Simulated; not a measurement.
Input (r2SCANh/def2-TZVPD):

Input:
```yaml
crystal:
  periodic: [false, false, false]
  atoms:
    - {symbol: C, position_ang: [1.50492706, -0.60466710, -0.07475432]}
    - {symbol: C, position_ang: [1.44770015, 0.91750541, 0.24036628]}
    - {symbol: C, position_ang: [-0.06470589, 0.62140119, 0.42475711]}
    - {symbol: C, position_ang: [0.12960980, -0.71401574, 0.12316742]}
    - {symbol: C, position_ang: [-1.31589384, -0.96191009, -0.30454618]}
    - {symbol: C, position_ang: [-1.48805331, 0.61285143, -0.15318532]}
    - {symbol: H, position_ang: [2.28835060, -1.23843322, -0.46748317]}
    - {symbol: H, position_ang: [1.68142096, 1.54341397, -0.62461506]}
    - {symbol: H, position_ang: [1.99299505, 1.29271556, 1.10854041]}
    - {symbol: H, position_ang: [-1.45236276, -1.34466810, -1.31581685]}
    - {symbol: H, position_ang: [-1.91659155, -1.55342644, 0.38585634]}
    - {symbol: H, position_ang: [-1.58364837, 1.11280011, -1.12019523]}
    - {symbol: H, position_ang: [-2.29166764, 0.96060734, 0.49888356]}
basis:
  gaussian:
    orbitals: def2-TZVPD
hamiltonian:
  xc: {name: r2SCANh}
magnetization: {spin_polarized: true, initial_magnetization: 1}
output: {forces: true}
```

Output:

```
Functional definition: r2SCANh
integrals: 0.22 GiB planned
1401 factors; their error is unknown
0.48 GiB of the device are held for the grids
1.64 GiB of device memory are held for the factors and their scratch space
mean field: 2.36 GiB planned
mean field evaluation 1: about -6317.8703 eV, gradient 4.8e1 eV
mean field evaluation 2: about -6307.2928 eV, gradient 6.6e1 eV
mean field evaluation 4: about -6329.0091 eV, gradient 6.4e0 eV
mean field evaluation 8: about -6329.2319 eV, gradient 3.5e-1 eV
mean field evaluation 16: about -6329.1716 eV, gradient 3.8e-3 eV
mean field -6329.17162035 eV, -232.5927669814 hartree, gradient 6.7e-5 eV, S^2 0.814533; 0 other end points of the search recorded, 0 dependent functions left out
the calculation of the forces begins
reference -6329.17163726 eV, -232.5927676027 hartree; 22, 21 occupied and 263, 264 virtual orbitals, 1401 factors
Total energy: -6329.17163726 eV, -232.5927676027 hartree
Atom 0 at     1.504927    -0.604667    -0.074754 Å, force    -0.064516     0.216709     0.022633 eV/Å
Atom 1 at     1.447700     0.917505     0.240366 Å, force    -0.155663    -0.192845     0.009940 eV/Å
Atom 2 at    -0.064706     0.621401     0.424757 Å, force     0.102608    -0.056510    -0.100142 eV/Å
Atom 3 at     0.129610    -0.714016     0.123167 Å, force    -0.177982     0.048010    -0.009574 eV/Å
Atom 4 at    -1.315894    -0.961910    -0.304546 Å, force     0.116773     0.166003     0.042955 eV/Å
Atom 5 at    -1.488053     0.612851    -0.153185 Å, force     0.142535    -0.155109     0.030276 eV/Å
Atom 6 at     2.288351    -1.238433    -0.467483 Å, force     0.025352    -0.003339    -0.002377 eV/Å
Atom 7 at     1.681421     1.543414    -0.624615 Å, force    -0.003656    -0.015718    -0.003017 eV/Å
Atom 8 at     1.992995     1.292716     1.108540 Å, force     0.001865     0.000178    -0.002025 eV/Å
Atom 9 at    -1.452363    -1.344668    -1.315817 Å, force    -0.003590     0.003778     0.000597 eV/Å
Atom 10 at    -1.916592    -1.553426     0.385856 Å, force     0.000873     0.008043     0.002177 eV/Å
Atom 11 at    -1.583648     1.112800    -1.120195 Å, force     0.010658    -0.015899     0.009523 eV/Å
Atom 12 at    -2.291668     0.960607     0.498884 Å, force     0.004743    -0.003300    -0.000966 eV/Å
Dipole moment:    -0.082003     0.026498    -0.191512 e Å
```

It need not be the lowest isomer of its formula.
